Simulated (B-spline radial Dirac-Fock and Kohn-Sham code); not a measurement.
**Form factor and incoherent scattering function of Gd⁶⁰⁺**

System: gadolinium as Gd⁶⁰⁺ in the configuration [He] 2s2.

Calculated with an atomic code on a B-spline grid, using relativistic Hartree-Fock (Dirac-Fock) wave functions, averaged over the configuration. f₀ is the Fourier transform of the spherical electron density, S the Waller-Hartree incoherent function, and s = sin θ/λ. The electron scattering factor follows from the Mott-Bethe formula f_e = 0.023934 Å⁻¹·(Z − f₀)/s².

| s (Å⁻¹) | f₀ | S | f_e (Å) |
| --- | --- | --- | --- |
| 0 | 4.000 | 0.000 | – |
| 0.05 | 4.000 | 0.001 | 574.419 |
| 0.06 | 3.999 | 0.001 | 398.903 |
| 0.08 | 3.999 | 0.002 | 224.385 |
| 0.1 | 3.999 | 0.003 | 143.607 |
| 0.12 | 3.998 | 0.004 | 99.728 |
| 0.16 | 3.996 | 0.007 | 56.099 |
| 0.19 | 3.995 | 0.010 | 39.783 |
| 0.24 | 3.992 | 0.017 | 24.935 |
| 0.3 | 3.987 | 0.026 | 15.959 |
| 0.38 | 3.979 | 0.042 | 9.948 |
| 0.47 | 3.968 | 0.063 | 6.504 |
| 0.59 | 3.950 | 0.099 | 4.129 |
| 0.74 | 3.922 | 0.154 | 2.626 |
| 0.93 | 3.878 | 0.238 | 1.664 |
| 1.16 | 3.813 | 0.359 | 1.071 |
| 1.45 | 3.714 | 0.536 | 0.686 |
| 1.81 | 3.571 | 0.778 | 0.441 |
| 2.26 | 3.367 | 1.092 | 0.284 |
| 2.83 | 3.087 | 1.466 | 0.182 |
| 3.53 | 2.743 | 1.843 | 0.118 |
| 4.42 | 2.349 | 2.172 | 0.076 |
| 5.52 | 1.971 | 2.416 | 0.049 |

f₀ starts at the number of electrons, 4, and has fallen to half at s ≈ 5.44 Å⁻¹. The sum of ⟨r²⟩ over the electrons is 0.01972 bohr². For an ion f_e diverges as s goes to zero, because of the net charge.
